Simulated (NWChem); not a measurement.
```json
[
 {"": "A", "SMILES": "[OH][Sn]([F])([F])[Br]", "formula": "SnHOBrF2", "geometry optimised at": "PBE0/def2-SVP"},
 {"": "B", "SMILES": "F[Te][GeH3]", "formula": "GeH3TeF", "geometry optimised at": "PBE0/def2-SVP"},
 {"": "C", "SMILES": "[O+]#[C-]->[Au][I]", "formula": "CAuIO", "geometry optimised at": "PBE0/def2-SVP"},
 {"": "D", "SMILES": "[I][Mg][NH2]", "formula": "MgNH2I", "geometry optimised at": "PBE0/def2-SVP"}
]
```

Rank by dipole moment, lowest first, as NWChem gives it at Hartree-Fock/def2-SVP; def2 core potentials past Kr. Flexible species stand in one conformer each, which need not be the lowest.

A (1.34 D), D (2.33 D), B (3.29 D), C (5.35 D)
